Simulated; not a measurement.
The gold ion Au2+, 77 electrons, occupied as [Kr] 4d10 4f14 5p6 5d9 5f2 (not the ground configuration). Calculated with a radial shooting solver on a logarithmic mesh with Libxc functionals: scalar-relativistic Kohn-Sham, TASK exchange with Perdew-Wang LDA correlation, spin-polarised, spherical densities, finite nucleus; open shells are filled with parallel spins first (spin-orbit coupling, left out, can overturn this in heavy ions); meta-GGA in the generalised Kohn-Sham scheme; Fermi nuclear charge, rms radius 5.4371 fm.

Normalised radial functions P(r) = r R(r), r in bohr:

r,5p down,5d down
0.000637,0.0012,0.0000
0.001029,0.0026,0.0000
0.001664,0.0058,0.0000
0.002689,0.0127,0.0001
0.004345,0.0275,0.0005
0.007022,0.0581,0.0017
0.01135,0.1156,0.0061
0.01834,0.2057,0.0201
0.02964,0.2957,0.0604
0.0479,0.2605,0.1534
0.0774,-0.0563,0.2911
0.1261,-0.4247,0.3079
0.2038,-0.0528,-0.0627
0.3293,0.6282,-0.4910
0.5322,-0.0950,-0.0815
0.8601,-1.1250,0.7943
1.39,-0.7515,0.9005
2.246,-0.1401,0.3653
3.63,-0.0048,0.0505
5.867,0.0000,0.0015
9.481,0.0000,0.0000
15.32,0.0000,0.0000

5p down: eigenvalue -105.07 eV, 3 radial nodes at r = 0.0727, 0.210, 0.514 bohr, <r> = 1.04 bohr, 90 % of the charge inside 1.51 bohr. 5d down: eigenvalue -44.572 eV, 2 radial nodes at r = 0.193, 0.556 bohr, <r> = 1.33 bohr, 90 % of the charge inside 1.98 bohr.

The calculation behind this took 0.36 s (wall time) on one thread (processor not recorded).
